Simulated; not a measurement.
Results of a calculation; reference values are marked as such.
Species: At14+. Configuration: [Xe] 4f14 5d3.

Level of theory: Dirac Kohn-Sham, BLYP, spin-unpolarised, spherical densities, finite nucleus; open shells fill j = l - 1/2 first; Fermi nuclear charge, rms radius 5.5391 fm (a radial shooting solver on a logarithmic mesh with Libxc functionals).

Energy parts (Ry):
total: -45719.0580
kinetic: 53925.0365
electron-nucleus: -114882.6637
Hartree: 16052.3673
exchange-correlation: -813.7981

Orbitals (lengths in bohr, moments of r in powers of bohr):
| orbital | occ. | eigenvalue (Ry) | <r^4> | small-component weight |
|---|---|---|---|---|
| 1s1/2 | 2 | -7052.177 | 2.957e-07 | 1.06e-01 |
| 2s1/2 | 2 | -1293.622 | 0.00004168 | 2.46e-02 |
| 2p1/2 | 2 | -1245.537 | 0.00002433 | 2.48e-02 |
| 2p3/2 | 4 | -1054.396 | 0.00004099 | 2.15e-02 |
| 3s1/2 | 2 | -330.2633 | 0.001494 | 8.35e-03 |
| 3p1/2 | 2 | -308.3315 | 0.001284 | 8.30e-03 |
| 3p3/2 | 4 | -265.2157 | 0.001883 | 7.36e-03 |
| 3d3/2 | 4 | -229.2695 | 0.001219 | 7.25e-03 |
| 3d5/2 | 6 | -220.1957 | 0.001364 | 7.01e-03 |
| 4s1/2 | 2 | -92.39176 | 0.03174 | 2.93e-03 |
| 4p1/2 | 2 | -82.73143 | 0.03301 | 2.84e-03 |
| 4p3/2 | 4 | -71.91997 | 0.04715 | 2.47e-03 |
| 4d3/2 | 4 | -56.19281 | 0.05219 | 2.27e-03 |
| 4d5/2 | 6 | -54.16885 | 0.05781 | 2.18e-03 |
| 4f5/2 | 6 | -33.64696 | 0.07229 | 1.84e-03 |
| 4f7/2 | 8 | -33.15964 | 0.07600 | 1.80e-03 |
| 5s1/2 | 2 | -31.90127 | 0.5846 | 9.09e-04 |
| 5p1/2 | 2 | -28.28470 | 0.7050 | 8.36e-04 |
| 5p3/2 | 4 | -25.77018 | 0.9627 | 7.38e-04 |
| 5d3/2 | 3 | -20.25980 | 1.490 | 6.05e-04 |
| 5d5/2 | 0 | -19.84701 | 1.614 | 5.86e-04 |
| 6s1/2 | 0 | -15.65744 | 6.887 | 3.54e-04 |
| 6p1/2 | 0 | -14.24253 | 8.610 | 3.25e-04 |
| 6p3/2 | 0 | -13.41296 | 10.87 | 2.99e-04 |

The highest occupied level is 5d3/2 at -275.65 eV. Summed over all electrons, <r^2> = 15.69 bohr^2, which gives a Langevin (diamagnetic) susceptibility term of -12.4 x 10^-6 cm^3/mol.

The calculation behind this took 0.17 s (wall time) on one thread (processor not recorded).
